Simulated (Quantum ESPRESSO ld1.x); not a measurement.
The erbium ion Er2+, configuration [Xe] 4f12. All-electron calculation, Dirac Kohn-Sham, LDA (Slater exchange, Hedin-Lundqvist correlation), spin-unpolarised, spherical densities, point nucleus; open shells fill j = l - 1/2 first. Program: ld1.x of Quantum ESPRESSO 7.5.

Spin-orbit splittings of the eigenvalues, e(l+1/2) - e(l-1/2), with zeta = 2 splitting/(2l+1) and mean radii in bohr:

shell  occ.  splitting (eV)  zeta (eV)  <r> j=l-1/2  <r> j=l+1/2
2p        6           915.9      610.6      0.07149      0.07877
3p        6           192.3      128.2       0.2148       0.2285
3d       10           42.06      16.82       0.2013       0.2056
4p        6           43.45      28.97       0.5173       0.5491
4d       10           7.892      3.157       0.5778       0.5891
4f       12           1.087     0.3106       0.8107       0.8299
5p        6           5.451      3.634        1.412        1.521

The calculation behind this took 0.77 s of wall time on one thread (processor not recorded).
